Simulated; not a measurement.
Input and output for Ge(vinyl)F3 (C2H3F3Ge).

```yaml
crystal:
  periodic: [false, false, false]
  atoms:
    - {symbol: Ge, position_ang: [-0.252913, 0.255771, -1.187140]}
    - {symbol: C, position_ang: [-0.422924, 0.130392, 0.704526]}
    - {symbol: C, position_ang: [0.557502, -0.430839, 1.416894]}
    - {symbol: H, position_ang: [-1.327231, 0.522400, 1.180428]}
    - {symbol: H, position_ang: [1.463168, -0.823174, 0.943981]}
    - {symbol: H, position_ang: [0.489903, -0.519058, 2.506192]}
    - {symbol: F, position_ang: [1.260477, -0.392985, -1.684139]}
    - {symbol: F, position_ang: [-0.316873, 1.855632, -1.807928]}
    - {symbol: F, position_ang: [-1.451130, -0.598149, -2.072802]}
basis:
  gaussian: {orbitals: x2c-TZVPPall}
hamiltonian: {xc: {name: B97}}
scf: {omitted_lower_state_checks: [starts]}
output: {forces: true}
```

```sh
$ dft run in.yaml --threads 4 --pin off --events-out ev --progress --plain --max-ram 8704MiB
```

Shortened log:

```
Functional definition: B97
1422 factors; their error is unknown
mean field evaluation 1: about -67384.1479 eV, gradient 7.5e1 eV
mean field evaluation 2: about -67374.1029 eV, gradient 1.1e2 eV
mean field evaluation 4: about -67393.5264 eV, gradient 4.6e0 eV
mean field evaluation 8: about -67393.5748 eV, gradient 1.6e-1 eV
mean field evaluation 16: about -67393.7037 eV, gradient 1.1e-3 eV
mean field -67393.70369486 eV, -2476.6729296932 hartree, gradient 1.0e-5 eV, S^2 0.000000; 0 other end points of the search recorded, 0 dependent functions left out
reference -67393.70371786 eV, -2476.6729305385 hartree; 37, 37 occupied and 208, 208 virtual orbitals, 1422 factors
Total energy: -67393.70371786 eV, -2476.6729305385 hartree
Relativity: scalar
Atom 0 at    -0.252913     0.255771    -1.187140 Å, force    -0.004325    -0.012502     0.122642 eV/Å
Atom 1 at    -0.422924     0.130392     0.704526 Å, force    -0.100144     0.002688     0.423232 eV/Å
Atom 2 at     0.557502    -0.430839     1.416894 Å, force     0.068549    -0.039624     0.054845 eV/Å
Atom 3 at    -1.327231     0.522400     1.180428 Å, force     0.266010    -0.115046    -0.161950 eV/Å
Atom 4 at     1.463168    -0.823174     0.943981 Å, force    -0.263763     0.111068     0.175232 eV/Å
Atom 5 at     0.489903    -0.519058     2.506192 Å, force     0.019417     0.025731    -0.308950 eV/Å
Atom 6 at     1.260477    -0.392985    -1.684139 Å, force     0.173350    -0.067765    -0.115913 eV/Å
Atom 7 at    -0.316873     1.855632    -1.807928 Å, force    -0.012942     0.188470    -0.078575 eV/Å
Atom 8 at    -1.451130    -0.598149    -2.072802 Å, force    -0.146151    -0.093020    -0.110564 eV/Å
Dipole moment:    -0.001969    -0.089136     0.818349 e Å
Checks for a lower state left out: starts
```

Run time 9.5 s (4 threads of Intel Xeon Platinum 8259CL on a shared host), peak host memory 0.8 GiB.

DK, ANO-RCC and x2c sets are all-electron and run with scalar relativity unless a key says otherwise.
